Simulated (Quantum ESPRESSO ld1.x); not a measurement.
All-electron atom: Lr LXXXIII in [Ar] 3d3 (the NIST ground configuration). Calculated with ld1.x of Quantum ESPRESSO 7.5: scalar-relativistic Kohn-Sham, LDA (Slater exchange, Perdew-Wang correlation), spin-polarised, spherical densities, point nucleus; open shells are filled with parallel spins first.

Normalised radial functions P(r) = r R(r), r in bohr:

r	3s up	3p down
0.0009241	0.8125	0.0311
0.001025	0.8577	0.0366
0.001147	0.9075	0.0435
0.001273	0.9544	0.0511
0.001412	1.0016	0.0600
0.001579	1.0521	0.0713
0.001752	1.0983	0.0837
0.00196	1.1462	0.0993
0.002175	1.1881	0.1164
0.002413	1.2265	0.1363
0.002699	1.2626	0.1613
0.002995	1.2897	0.1886
0.003324	1.3091	0.2201
0.003717	1.3193	0.2596
0.004125	1.3168	0.3021
0.004577	1.3004	0.3509
0.005119	1.2648	0.4114
0.00568	1.2124	0.4755
0.006303	1.1388	0.5481
0.00705	1.0335	0.6363
0.007823	0.9090	0.7280
0.00868	0.7573	0.8293
0.009709	0.5623	0.9488
0.01077	0.3518	1.0687
0.01195	0.1145	1.1956
0.01337	-0.1678	1.3377
0.01484	-0.4493	1.4709
0.01659	-0.7644	1.6103
0.01841	-1.0572	1.7295
0.02043	-1.3366	1.8310
0.02285	-1.6045	1.9097
0.02536	-1.8029	1.9431
0.02814	-1.9326	1.9266
0.03147	-1.9728	1.8391
0.03492	-1.8983	1.6814
0.03875	-1.7018	1.4409
0.04334	-1.3458	1.0836
0.04809	-0.8842	0.6613
0.05336	-0.3115	0.1606
0.05968	0.3967	-0.4462
0.06622	1.0949	-1.0433
0.07348	1.7789	-1.6361
0.08219	2.4335	-2.2209
0.0912	2.9059	-2.6675
0.1012	3.2018	-2.9800
0.1132	3.2940	-3.1339
0.1256	3.1687	-3.0947
0.1405	2.8379	-2.8676
0.1559	2.4014	-2.5179
0.173	1.9043	-2.0825
0.1935	1.3733	-1.5808
0.2147	0.9384	-1.1396
0.2382	0.5916	-0.7623
0.2664	0.3262	-0.4512
0.2956	0.1697	-0.2525
0.328	0.0794	-0.1280
0.3669	0.0307	-0.0545
0.4071	0.0111	-0.0217

3s up: eigenvalue -14285.3 eV, 2 radial nodes at r = 0.0125, 0.0561 bohr, <r> = 0.119 bohr, 90 % of the charge inside 0.174 bohr. 3p down: eigenvalue -12473.3 eV, 1 radial node at r = 0.0550 bohr, <r> = 0.124 bohr, 90 % of the charge inside 0.185 bohr.

Time and hardware: the run behind this took 0.71 s of wall time on one thread (processor not recorded).
